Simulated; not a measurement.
AlCl2(OMe) (CH₃AlCl₂O). Total charge 0; singlet. Geometry relaxed at r2SCAN-D4/def2-SVP.

```xyz
8

Al    0.316    1.417   -0.505
Cl   -1.345    2.463    0.217
Cl    1.795    2.414   -1.580
O     0.489   -0.229   -0.234
C    -0.179   -1.287    0.395
H     0.470   -1.743    1.163
H    -0.429   -2.070   -0.342
H    -1.117   -0.965    0.885
```

Task: Estimate the harmonic wavenumbers at RKS r2SCAN-D4/def2-SVP (unscaled). Is this a minimum?

Result: 72, 88, 100, 150, 232, 239, 418, 633, 773, 1179, 1187, 1242, 1475, 1477, 1481, 2992, 3082, 3094 cm⁻¹. Yes, no mode is imaginary beyond noise. Zero-point energy 119.1 kJ/mol. Hardware: 4 threads of Arm Neoverse V2 on a shared host. Wall time 43 s.
